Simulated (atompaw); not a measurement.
Pseudopotential generation for Pd: PAW (atompaw), PBE, scalar-relativistic.

atompaw 4.2.0.5 input, output lines left out:

```
Pd 46
GGA-PBE scalarrelativistic loggrid 1500 logderivrange -2 5 176
5 5 4 0 0 0
5 0 1
5 1 0
4 2 9
0 0 0
c
c
c
c
v
c
c
c
v
c
v
2
3.00 2.65 2.50 2.05
y
0.1
n
y
1.15
n
y
1.25
n
custom polynom2 7 10 vanderbiltortho besselshape
bessel
2.75
3.00
3.00
3.00
1.20
3.00
```

All-electron outer shells of the reference configuration (PBE, scalar-relativistic, ld1.x):

| shell | level (eV) | outermost node (bohr) | outermost maximum (bohr) |
| --- | --- | --- | --- |
| 4s | -88.72 | 0.45 | 0.85 |
| 4p | -54.47 | 0.46 | 0.91 |
| 4d | -6.69 | 0.45 | 1.09 |
| 5s | -4.35 | 1.15 | 2.58 |
| 5p | -0.79 | 1.30 | 3.89 |

Problem. Estimate the cutoffs (Ry, on a coarse ladder) from which the occupation-weighted sum of valence levels, in a spherical-Bessel basis at the reference potential, stays within 10 and 1 mRy of its value at 400 Ry.

Solution. over 300 Ry and over 300 Ry.

Problem. Does the potential have ghost states?

Solution. No extra level below or beside the all-electron valence levels (s, p, d, f tested).

Problem. Is the overlap operator S = 1 + Σ q|β⟩⟨β| positive definite (Bessel basis up to 400 Ry)?

Solution. Yes: its lowest eigenvalue is 0.56 (d channel).

Problem. Which valence shell sets the plane-wave cutoff?

Solution. 4d: its level needs over 300 Ry to come within 1 mRy, against 6 Ry for 5s.

Run time: the atompaw run behind this took 4 s (wall time) on one thread (processor not recorded).
